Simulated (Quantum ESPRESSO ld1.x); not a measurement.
The numbers below are computed, except where a source is named.
The run below uses ld1.x (Quantum ESPRESSO 7.5).

```
 &input
    zed=87.0,
    iswitch=1,
    rel=0,
    dft='SLA-VWN',
    config='[Xe] 4f14 5d1 6s0 6p0',
    prefix='ld1',
    max_out_wfc=37,
    file_charge='ld1.rho',
 /
```

Command: `OMP_NUM_THREADS=1 ld1.x < ld1.in > ld1.out`

Output (excerpt):

```
     Program LD1 v.7.5 starts

     --------------------------- All-electron run ----------------------------

     atomic number is 87.00
     dft =SLA-VWN   lsd =0 sic =0 latt =0  beta=0.20 tr2=1.0E-14
     Exchange-correlation= SLA-VWN
                           (   1   2   0   0   0   0   0)
     mesh =2009 r(mesh) =  99.29467 a.u. xmin = -7.00 dx = 0.00800
     1 Ry =  13.60569312 eV

     n l     nl                  e(Ry)          e(Ha)          e(eV)
     1 0     1S 1( 2.00)     -6594.6452     -3297.3226    -89724.7185
     2 0     2S 1( 2.00)     -1151.4753      -575.7377    -15666.6202
     2 1     2P 1( 6.00)     -1112.8958      -556.4479    -15141.7188
     3 0     3S 1( 2.00)      -303.3841      -151.6921     -4127.7514
     3 1     3P 1( 6.00)      -284.7128      -142.3564     -3873.7151
     4 0     4S 1( 2.00)       -92.5737       -46.2869     -1259.5299
     4 1     4P 1( 6.00)       -84.1452       -42.0726     -1144.8533
     3 2     3D 1(10.00)      -249.7762      -124.8881     -3398.3781
     5 0     5S 1( 2.00)       -37.7327       -18.8663      -513.3790
     5 1     5P 1( 6.00)       -34.3994       -17.1997      -468.0282
     4 2     4D 1(10.00)       -68.4755       -34.2378      -931.6567
     4 3     4F 1(14.00)       -46.9356       -23.4678      -638.5919
     5 2     5D 1( 1.00)       -28.4819       -14.2410      -387.5161
     6 0     6S 1( 0.00)       -20.4166       -10.2083      -277.7823
     6 1     6P 1( 0.00)       -18.9279        -9.4639      -257.5270

     final scf error:  9.3E-15 reached in  16 iterations

     Etot =  -44720.386138 Ry,  -22360.193069 Ha, -608451.850140 eV

     Ekin =   44708.376143 Ry,   22354.188072 Ha,  608288.445833 eV
     Encl = -104321.568213 Ry,  -52160.784107 Ha,-1419367.243220 eV
     Eh   =   15641.212552 Ry,    7820.606276 Ha,  212809.538048 eV
     Exc  =    -748.406620 Ry,    -374.203310 Ha,  -10182.590801 eV
```

Run on one thread of a shared host, so times are rough (Intel(R) Xeon(R) Processor @ 2.60GHz): 0.35 s of CPU time, 1.2 s wall, 16 iterations on 2009 mesh points.
